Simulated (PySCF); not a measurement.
PySCF input for B(CCH)(Me)(OMe) (C4H7BO), SMILES B(C)(OC)C#C, PBE0/def2-TZVP. Geometry optimised at PBE0-D3(BJ)/def2-SVP. This is a generated structure with no PubChem entry under its InChIKey; it may be hypothetical. Other conformers were not sampled.

```python
import numpy as np
from pyscf import gto, scf, dft, lo
from pyscf.data import radii
from pyscf.prop.polarizability import rks as pol

mol = gto.M(
    atom='''
    B     0.20121459   -0.08377681    0.00000000
    C    -0.26216028   -1.55821039    0.00000000
    C    -0.57264415   -2.73512710   -0.00000000
    H    -0.85928763   -3.77140475    0.00000000
    C     1.74607847    0.22432347   -0.00000000
    H     2.02971773    1.28578244    0.00000000
    H     2.20889115   -0.25746666   -0.87749034
    H     2.20889116   -0.25746666    0.87749035
    O    -0.79218574    0.83246494    0.00000000
    C    -0.64313500    2.22464314   -0.00000000
    H    -1.13800440    2.64108172   -0.89108535
    H    -1.13800440    2.64108171    0.89108534
    H     0.41037514    2.54378204    0.00000000
    ''',
    basis='def2-TZVP',
    charge=0,
    spin=0,
    symmetry=True,
    max_memory=1600,
    verbose=4,
)
mf = dft.RKS(mol, xc='pbe0').density_fit(auxbasis='def2-universal-jkfit')
mf.grids.level = 3
mf.conv_tol = 1e-10
mf.max_cycle = 100
mf.kernel()
mf.analyze()

# [left out here: the lines that compute and print the populations, bond orders and multipoles]
```

It prints:

```
PySCF version 2.14.0

[INPUT] verbose = 4
[INPUT] num. atoms = 13
[INPUT] num. electrons = 44
[INPUT] charge = 0
[INPUT] spin (= nelec alpha-beta = 2S) = 0
[INPUT] symmetry True subgroup None
[INPUT] Mole.unit = angstrom
[INPUT] Symbol           X                Y                Z      unit          X                Y                Z       unit  Magmom
[INPUT]  1 B      0.201214590000  -0.083776810000   0.000000000000 AA    0.380240467367  -0.158315226490   0.000000000000 Bohr   0.0
[INPUT]  2 C     -0.262160280000  -1.558210390000   0.000000000000 AA   -0.495411129939  -2.944590881552   0.000000000000 Bohr   0.0
[INPUT]  3 C     -0.572644150000  -2.735127100000   0.000000000000 AA   -1.082140610334  -5.168641134876   0.000000000000 Bohr   0.0
[INPUT]  4 H     -0.859287630000  -3.771404750000   0.000000000000 AA   -1.623818282927  -7.126922082384   0.000000000000 Bohr   0.0
[INPUT]  5 C      1.746078470000   0.224323470000   0.000000000000 AA    3.299610100300   0.423909921612   0.000000000000 Bohr   0.0
[INPUT]  6 H      2.029717730000   1.285782440000   0.000000000000 AA    3.835610619874   2.429776667375   0.000000000000 Bohr   0.0
[INPUT]  7 H      2.208891150000  -0.257466660000  -0.877490340000 AA    4.174199312476  -0.486541473607  -1.658216419551 Bohr   0.0
[INPUT]  8 H      2.208891160000  -0.257466660000   0.877490350000 AA    4.174199331373  -0.486541473607   1.658216438449 Bohr   0.0
[INPUT]  9 O     -0.792185740000   0.832464940000   0.000000000000 AA   -1.497014088386   1.573130744902   0.000000000000 Bohr   0.0
[INPUT] 10 C     -0.643135000000   2.224643140000   0.000000000000 AA   -1.215349011122   4.203966259492   0.000000000000 Bohr   0.0
[INPUT] 11 H     -1.138004400000   2.641081720000  -0.891085350000 AA   -2.150516644550   4.990921123395  -1.683907265112 Bohr   0.0
[INPUT] 12 H     -1.138004400000   2.641081710000   0.891085340000 AA   -2.150516644550   4.990921104498   1.683907246215 Bohr   0.0
[INPUT] 13 H      0.410375140000   2.543782040000   0.000000000000 AA    0.775496622930   4.807051376187   0.000000000000 Bohr   0.0

nuclear repulsion = 195.80921079701
point group symmetry = Cs
symmetry origin: [ 8.58966433e-10  1.28844959e-09 -5.04646829e-18]
symmetry axis x: [ 1.00000000e+00 -1.92395361e-11  9.91075128e-10]
symmetry axis y: [-1.92395364e-11 -1.00000000e+00  2.95300597e-10]
symmetry axis z: [ 9.91075128e-10 -2.95300312e-10 -1.00000000e+00]
num. orbitals of irrep A' = 153
num. orbitals of irrep A" = 75
number of shells = 94
number of NR pGTOs = 332
number of NR cGTOs = 228
basis = def2-TZVP
ecp = {}


[settings echo left out]
init E= -256.961613114199
HOMO (A') = -0.339807024375858  LUMO (A") = -0.107082034690634  gap/eV = 6.33277
cycle= 1 E= -256.388243871443  delta_E= 0.573  |g|= 0.67  |ddm|= 2.95
HOMO (A') = -0.194675699951809  LUMO (A") = 0.0276829532583817  gap/eV = 6.05069
cycle= 2 E= -256.277767455056  delta_E= 0.11  |g|= 1.01  |ddm|= 1.23
HOMO (A') = -0.269612876150056  LUMO (A") = -0.0220129850873456  gap/eV = 6.73754
cycle= 3 E= -256.473869385812  delta_E= -0.196  |g|= 0.187  |ddm|= 0.819
HOMO (A') = -0.29117633916217  LUMO (A") = -0.0276334544903041  gap/eV = 7.17137
cycle= 4 E= -256.481132040064  delta_E= -0.00726  |g|= 0.0634  |ddm|= 0.128
HOMO (A') = -0.290474996889554  LUMO (A") = -0.0282954345063469  gap/eV = 7.13427
cycle= 5 E= -256.481766889035  delta_E= -0.000635  |g|= 0.0388  |ddm|= 0.0486
HOMO (A') = -0.288211398132088  LUMO (A") = -0.0266264162637422  gap/eV = 7.11809
cycle= 6 E= -256.482127783496  delta_E= -0.000361  |g|= 0.00352  |ddm|= 0.0222
HOMO (A') = -0.288059369342861  LUMO (A") = -0.0264538137603473  gap/eV = 7.11865
cycle= 7 E= -256.48213035787  delta_E= -2.57e-06  |g|= 0.000894  |ddm|= 0.00269
HOMO (A') = -0.288195401407229  LUMO (A") = -0.0265313718905531  gap/eV = 7.12024
cycle= 8 E= -256.482130558531  delta_E= -2.01e-07  |g|= 0.000216  |ddm|= 0.000844
HOMO (A') = -0.288163457027913  LUMO (A") = -0.0265256362905016  gap/eV = 7.11953
cycle= 9 E= -256.482130570544  delta_E= -1.2e-08  |g|= 5.17e-05  |ddm|= 0.000223
HOMO (A') = -0.288162174691053  LUMO (A") = -0.0265180238033778  gap/eV = 7.11970
cycle= 10 E= -256.482130571273  delta_E= -7.29e-10  |g|= 1.22e-05  |ddm|= 4.96e-05
HOMO (A') = -0.288163243773443  LUMO (A") = -0.026519247322635  gap/eV = 7.11970
cycle= 11 E= -256.482130571323  delta_E= -5.05e-11  |g|= 2.17e-06  |ddm|= 1.54e-05
HOMO (A') = -0.288163454798955  LUMO (A") = -0.0265191659463714  gap/eV = 7.11970
Extra cycle  E= -256.482130571324  delta_E= -9.66e-13  |g|= 1.46e-06  |ddm|= 4.2e-06
converged SCF energy = -256.482130571324
**** SCF Summaries ****
Total Energy =                        -256.482130571324376
Nuclear Repulsion Energy =             195.809210797009769
One-electron Energy =                 -734.262200490243799
Two-electron Energy =                  281.970859121909655
Two-electron Coulomb Energy =          318.595376619439946
DFT Exchange-Correlation Energy =      -36.624517497530285
[...]
pop of  2 C 3py           0.00503
pop of  2 C 3pz           0.00047
pop of  2 C 4px           0.00067
pop of  2 C 4py           0.00183
pop of  2 C 4pz           0.00035
pop of  2 C 3dxy          0.00088
pop of  2 C 3dyz          0.00031
pop of  2 C 3dz^2         0.00082
pop of  2 C 3dxz          0.00003
pop of  2 C 3dx2-y2       0.00202
pop of  2 C 4dxy          0.00024
pop of  2 C 4dyz          0.00024
pop of  2 C 4dz^2         0.00002
pop of  2 C 4dxz          0.00001
pop of  2 C 4dx2-y2       0.00011
pop of  2 C 4f-3          0.00115
pop of  2 C 4f-2          0.00005
pop of  2 C 4f-1          0.00109
pop of  2 C 4f+0          0.00009
pop of  2 C 4f+1          0.00010
pop of  2 C 4f+2          0.00012
pop of  2 C 4f+3          0.00117
pop of  3 H 1s            0.81235
pop of  3 H 2s            0.00725
pop of  3 H 3s            0.00377
pop of  3 H 2px           0.00023
pop of  3 H 2py           0.00111
pop of  3 H 2pz           0.00012
pop of  4 C 1s            1.99990
pop of  4 C 2s            1.03606
pop of  4 C 3s            0.00195
pop of  4 C 4s            0.00131
pop of  4 C 5s            0.00003
pop of  4 C 2px           1.19189
pop of  4 C 2py           1.11710
pop of  4 C 2pz           1.11975
pop of  4 C 3px           0.00136
pop of  4 C 3py           0.00218
pop of  4 C 3pz           0.00125
pop of  4 C 4px           0.00033
pop of  4 C 4py           0.00026
pop of  4 C 4pz           0.00017
pop of  4 C 3dxy          0.00038
pop of  4 C 3dyz          0.00097
pop of  4 C 3dz^2         0.00076
pop of  4 C 3dxz          0.00025
pop of  4 C 3dx2-y2       0.00098
pop of  4 C 4dxy          0.00038
pop of  4 C 4dyz          0.00008
pop of  4 C 4dz^2         0.00013
pop of  4 C 4dxz          0.00025
pop of  4 C 4dx2-y2       0.00018
pop of  4 C 4f-3          0.00037
pop of  4 C 4f-2          0.00003
pop of  4 C 4f-1          0.00070
pop of  4 C 4f+0          0.00001
pop of  4 C 4f+1          0.00051
pop of  4 C 4f+2          0.00001
pop of  4 C 4f+3          0.00045
pop of  5 H 1s            0.87975
pop of  5 H 2s            0.00336
pop of  5 H 3s            0.00183
pop of  5 H 2px           0.00019
pop of  5 H 2py           0.00060
pop of  5 H 2pz           0.00003
pop of  6 H 1s            0.85111
pop of  6 H 2s            0.00390
pop of  6 H 3s            0.00215
pop of  6 H 2px           0.00023
pop of  6 H 2py           0.00015
pop of  6 H 2pz           0.00039
pop of  7 H 1s            0.85111
pop of  7 H 2s            0.00390
pop of  7 H 3s            0.00215
pop of  7 H 2px           0.00023
pop of  7 H 2py           0.00015
pop of  7 H 2pz           0.00039
pop of  8 O 1s            1.99995
pop of  8 O 2s            1.52827
pop of  8 O 3s            0.00310
pop of  8 O 4s            0.00066
pop of  8 O 5s            0.00002
pop of  8 O 2px           1.76121
pop of  8 O 2py           1.32281
pop of  8 O 2pz           1.69682
pop of  8 O 3px           0.00446
pop of  8 O 3py           0.00392
pop of  8 O 3pz           0.00234
pop of  8 O 4px           0.00056
pop of  8 O 4py           0.00011
pop of  8 O 4pz           0.00052
pop of  8 O 3dxy          0.00252
pop of  8 O 3dyz          0.00016
pop of  8 O 3dz^2         0.00215
pop of  8 O 3dxz          0.00171
pop of  8 O 3dx2-y2       0.00192
pop of  8 O 4dxy          0.00020
pop of  8 O 4dyz          0.00003
pop of  8 O 4dz^2         0.00025
pop of  8 O 4dxz          0.00010
pop of  8 O 4dx2-y2       0.00008
pop of  8 O 4f-3          0.00042
pop of  8 O 4f-2          0.00005
pop of  8 O 4f-1          0.00021
pop of  8 O 4f+0          0.00013
pop of  8 O 4f+1          0.00012
pop of  8 O 4f+2          0.00004
pop of  8 O 4f+3          0.00029
pop of  9 C 1s            1.99991
pop of  9 C 2s            1.01665
pop of  9 C 3s            0.00330
pop of  9 C 4s            0.00137
pop of  9 C 5s            0.00010
pop of  9 C 2px           1.13994
pop of  9 C 2py           0.78247
pop of  9 C 2pz           1.14832
pop of  9 C 3px           0.00386
pop of  9 C 3py           0.00627
pop of  9 C 3pz           0.00285
pop of  9 C 4px           0.00033
pop of  9 C 4py           0.00068
pop of  9 C 4pz           0.00037
pop of  9 C 3dxy          0.00210
pop of  9 C 3dyz          0.00284
pop of  9 C 3dz^2         0.00175
pop of  9 C 3dxz          0.00095
pop of  9 C 3dx2-y2       0.00249
pop of  9 C 4dxy          0.00030
pop of  9 C 4dyz          0.00003
pop of  9 C 4dz^2         0.00015
pop of  9 C 4dxz          0.00013
pop of  9 C 4dx2-y2       0.00011
pop of  9 C 4f-3          0.00059
pop of  9 C 4f-2          0.00007
pop of  9 C 4f-1          0.00050
pop of  9 C 4f+0          0.00002
pop of  9 C 4f+1          0.00083
pop of  9 C 4f+2          0.00003
pop of  9 C 4f+3          0.00019
pop of  10 H 1s           0.86849
pop of  10 H 2s           0.00504
pop of  10 H 3s           0.00252
pop of  10 H 2px          0.00027
pop of  10 H 2py          0.00020
pop of  10 H 2pz          0.00060
pop of  11 H 1s           0.86849
pop of  11 H 2s           0.00504
pop of  11 H 3s           0.00252
pop of  11 H 2px          0.00027
pop of  11 H 2py          0.00020
pop of  11 H 2pz          0.00060
pop of  12 H 1s           0.88842
pop of  12 H 2s           0.00418
pop of  12 H 3s           0.00226
pop of  12 H 2px          0.00087
pop of  12 H 2py          0.00025
pop of  12 H 2pz          0.00008
 [note: PySCF takes these on meta-Lowdin orbitals]
 ** Mulliken atomic charges  **
charge of    0B =      0.30479
charge of    1C =     -0.11710
charge of    2C =     -0.17629
charge of    3H =      0.17517
charge of    4C =     -0.47998
charge of    5H =      0.11423
charge of    6H =      0.14207
charge of    7H =      0.14207
charge of    8O =     -0.33513
charge of    9C =     -0.11952
charge of   10H =      0.12288
charge of   11H =      0.12288
charge of   12H =      0.10393
Dipole moment(X, Y, Z, Debye):  0.69707,  1.23637,  0.00000
Mulliken charges [ 0.2146 -0.0271 -0.29    0.1765 -0.4569  0.1134  0.151   0.151  -0.2048
 -0.1978  0.1354  0.1354  0.0993] spin [0. 0. 0. 0. 0. 0. 0. 0. 0. 0. 0. 0. 0.]
lowdin charges [-0.6807  0.0039 -0.0649  0.1301 -0.2575  0.1329  0.1604  0.1604  0.3826
 -0.3105  0.1161  0.1161  0.111 ] spin [0. 0. 0. 0. 0. 0. 0. 0. 0. 0. 0. 0. 0.]
meta_lowdin charges [ 0.3048 -0.1171 -0.1763  0.1752 -0.48    0.1142  0.1421  0.1421 -0.3351
 -0.1195  0.1229  0.1229  0.1039] spin [0. 0. 0. 0. 0. 0. 0. 0. 0. 0. 0. 0. 0.]
IAO charges [ 0.3789 -0.1423 -0.2042  0.2043 -0.6021  0.1411  0.1715  0.1715 -0.3536
 -0.199   0.1529  0.1529  0.1283] spin [0. 0. 0. 0. 0. 0. 0. 0. 0. 0. 0. 0. 0.]
bond order B1-C2: Mayer 1.044, Wiberg (Lowdin) 1.177
bond order B1-C3: Mayer 0.113, Wiberg (Lowdin) 0.374
bond order C2-C3: Mayer 2.814, Wiberg (Lowdin) 2.891
bond order C2-H4: Mayer -0.005, Wiberg (Lowdin) 0.120
bond order C3-H4: Mayer 0.979, Wiberg (Lowdin) 0.917
bond order B1-C5: Mayer 1.047, Wiberg (Lowdin) 1.291
bond order C2-C5: Mayer -0.037, Wiberg (Lowdin) 0.135
bond order B1-H6: Mayer 0.005, Wiberg (Lowdin) 0.109
bond order C5-H6: Mayer 0.957, Wiberg (Lowdin) 0.869
bond order B1-H7: Mayer 0.026, Wiberg (Lowdin) 0.131
bond order C5-H7: Mayer 0.940, Wiberg (Lowdin) 0.846
bond order B1-H8: Mayer 0.026, Wiberg (Lowdin) 0.131
bond order C5-H8: Mayer 0.940, Wiberg (Lowdin) 0.846
bond order B1-O9: Mayer 1.370, Wiberg (Lowdin) 1.864
bond order C2-O9: Mayer -0.018, Wiberg (Lowdin) 0.130
bond order B1-C10: Mayer 0.040, Wiberg (Lowdin) 0.252
bond order O9-C10: Mayer 0.921, Wiberg (Lowdin) 1.422
bond order C10-H11: Mayer 0.970, Wiberg (Lowdin) 0.933
bond order C10-H12: Mayer 0.970, Wiberg (Lowdin) 0.933
bond order C10-H13: Mayer 0.969, Wiberg (Lowdin) 0.917
dipole / D [0.6971 1.2364 0.    ] traceless quadrupole (Buckingham) / D A [[-5.7288  0.9457  0.    ]
 [ 0.9457  9.4892 -0.    ]
 [ 0.     -0.     -3.7604]]
ESP charges [ 0.882  -0.4252 -0.2367  0.2717 -0.808   0.179   0.1888  0.1888 -0.3468
 -0.3039  0.1505  0.1505  0.1092]
Isotropic polarizability 64.1606080163
Polarizability anisotropy 38.2525759486
 [note: both in bohr^3; PySCF takes this anisotropy from the diagonal elements only, leaving out the xy element of 3.18, so it depends on the axes and is slightly below the full anisotropy]
```

Self-consistency was reached.

Cost: about 2.4 core-minutes (a rough figure).
